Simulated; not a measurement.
Species: Ga3+. Configuration: [Ar] 3d9.75 4p0.25 (fractional occupations, a model configuration). Method: scalar-relativistic Kohn-Sham, PBE, spin-unpolarised, spherical densities, finite nucleus; Fermi nuclear charge, rms radius 3.9973 fm; computed with a radial shooting solver on a logarithmic mesh with Libxc functionals.

X-ray form factor f0, the Fourier transform of the density (f0(0) = 28):

| sin(theta)/lambda (1/angstrom) | f0 (electrons) |
|---|---|
| 0.05 | 27.753 |
| 0.1 | 27.045 |
| 0.15 | 25.965 |
| 0.2 | 24.618 |
| 0.25 | 23.103 |
| 0.3 | 21.506 |
| 0.4 | 18.319 |
| 0.5 | 15.427 |
| 0.6 | 13.005 |
| 0.8 | 9.621 |
| 1 | 7.721 |
| 1.25 | 6.441 |
| 1.5 | 5.620 |
| 2 | 4.247 |

Time and hardware: the run behind this took 0.09 s of wall time on one thread (processor not recorded).
